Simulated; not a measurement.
Reactions of CH₅BBrNSi (`B[SiH](Br)N=C`).

Computed with an electronic-structure code on PBE0-D4/def2-TZVP structures; ΔE is electronic, products minus reactants. CCSD(T)/CBS is the MP2 limit (def2-TZVPP, def2-QZVPP) plus CCSD(T) − MP2 in def2-TZVPP, frozen cores. This one scheme is used for every species. DFT in def2-TZVPP. For Br, Se outer-core shells are correlated without core-valence functions, which leaves a few kJ/mol of doubt a bond. Scalar relativity is left out up to krypton. One conformer a species, not always the lowest. Close contacts that the SMILES don't draw, and that count in the energies: Br···B 2.40 Å in `B[SiH](Br)N=C`; Br···B 2.66 Å in `B[SiH](F)Br`.

```
                                         reaction  CCSD(T)/CBS(def2) (kcal/mol)
             `B[SiH](Br)N=C` → `BN=C` + `[SiH]Br`                          24.9
     `B[SiH](Br)N=C` + CH₄ → `B[SiH](C)N=C` + HBr                          28.1
`B[SiH](Br)N=C` + H₂Se → `B[SeH]` + `C=N[SiH2]Br`                             ?
       `B[SiH](Br)N=C` + H₂ → `B[SiH2]Br` + `C=N`                           7.7
    `B[SiH](Br)N=C` + H–F → `B[SiH](F)Br` + `C=N`                         -19.1
```

Question: Fill in the missing values. (Estimate.)

Answer: The calculation gave: `B[SiH](Br)N=C` + H₂Se → `B[SeH]` + `C=N[SiH2]Br`: -25.0 kcal/mol.

Largest T1 diagnostic: 0.016, for `BN=C`.

Wall times of runs on species here (2 to 13 atoms): PBE0-D4/def2-TZVPP single point (14 runs), 0.05 to 4.2 s each; MP2/def2-QZVPP single point (6 runs), 7.5 to 23 s each. They ran on 2 to 4 threads of various AMD EPYC and Arm Neoverse processors (where recorded). Some hosts were shared, so the times are rough. The program was a development build.
